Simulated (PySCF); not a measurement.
## Substituent effects on chemical shifts

Parent skeleton `[GaH3-:1][O+:2]1[CH2:3][CH2:4][CH2:5][CH2:6]1`; one hydrogen on atom 1 is replaced by X. Hydrogens on one atom are averaged.

Level of theory: PBE0-D3(BJ)/def2-SVP geometry, shieldings: GIAO PBE0/pcSseg-1, in PySCF 2.14 (single conformer, averaged over atoms made equivalent by symmetry, fast rotation or ring inversion, no solvent model, relativity neglected).

δ = σ(ref) − σ, references computed at the same level: GaH4- for $^{71}$Ga; $^{17}$O against H2O; $^{13}$C and $^{1}$H against TMS.

Parent (X = H): Ga1 262.3, O2 35.8, C3/C6 72.9, C4/C5 28.6, H(Ga1) 4.61, H(C3)/H(C6) 3.81, H(C4)/H(C5) 1.81 ppm. Effects are Δδ = δ(X) − δ(H), positive for deshielding.

Known members:
```csv
X,Ga1,O2,C3/C6,C4/C5,H(Ga1),H(C3)/H(C6),H(C4)/H(C5)
CH=NMe,-22.3,+28.7,-0.3,-3.9,-0.15,+0.07,+0.09
```

Four more derivatives gave (Δδ, ppm):
```csv
compound,Ga1,O2,C3/C6,C4/C5,H(Ga1),H(C3)/H(C6),H(C4)/H(C5)
1,+79.5,+26.1,-1.6,-3.4,+0.04,-0.07,+0.05
2,+66.4,+28.5,-1.9,-3.4,-0.19,+0.04,+0.05
3,+12.2,+35.4,-3.2,-3.5,-0.19,+0.14,+0.03
4,-23.5,+44.8,+0.2,-2.4,-0.06,+0.10,+0.22
```

Question: Their substituents are C2H5, NHSiH3, OSiH3, cPr. Which is which?

Answer: 1: X = C2H5 (C[CH2][GaH2-][O+]1CCCC1); 2: X = cPr (C1CC[O+]([GaH2-][CH]2CC2)C1); 3: X = NHSiH3 ([SiH3][NH][GaH2-][O+]1CCCC1); 4: X = OSiH3 ([SiH3][O][GaH2-][O+]1CCCC1).

Experimental scales use liquid or dissolved standards, which lie at an offset from isolated H2O (liquid H2O: subtract about 36 ppm).

Run times: 6 timed runs behind this (PBE0/pcSseg-1 NMR shielding; inputs of 17 to 24 atoms) took 40 s to 1.9 min of wall time each (median 51 s), on one thread of various Arm Neoverse and Intel Xeon processors. The hosts were shared with other jobs.
